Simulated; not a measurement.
**Which isomer of C2H5ClSi gives these data?**

These gas-phase data were calculated for one isomer of C2H5ClSi at B3LYP-D3(BJ)/6-311G** (harmonic, unscaled wavenumbers; equilibrium rotational constants with average atomic masses):

- rotational constants: 5.998, 3.418, 2.207 GHz
- all wavenumbers above 1500 cm⁻¹: 3243, 3147, 3122, 3113, 3038

Candidates:

(1) `C=[Si](C)Cl`, a singlet
(2) `C=C[SiH2]Cl`, a singlet

Which candidate do the data belong to?

Candidate (1). No mode falls between 2000 and 2380 cm⁻¹, where the Si–H stretch of (2) would stand.

The same quantities for all candidates:

|  | rotational constants (GHz) | wavenumbers above 1500 cm⁻¹ | E above the lowest, B3LYP-D3(BJ)/6-311G** (kcal/mol) |
| --- | --- | --- | --- |
| (1) | 5.998, 3.418, 2.207 | 3243, 3147, 3122, 3113, 3038 | 8.7 |
| (2) | 11.61, 2.128, 1.951 | 3193, 3128, 3113, 2261, 2251, 1654 | 0.0 |

Each candidate is one conformer. Programs: an electronic-structure code.

Cost: 4 timed runs behind this (inputs of 9 atoms) needed 49 s to 3.5 min of wall time each, on 2 threads of Intel Xeon at 2.5 GHz (Skylake/Cascade Lake). The hosts were shared, so the times are rough. The program was a development build.
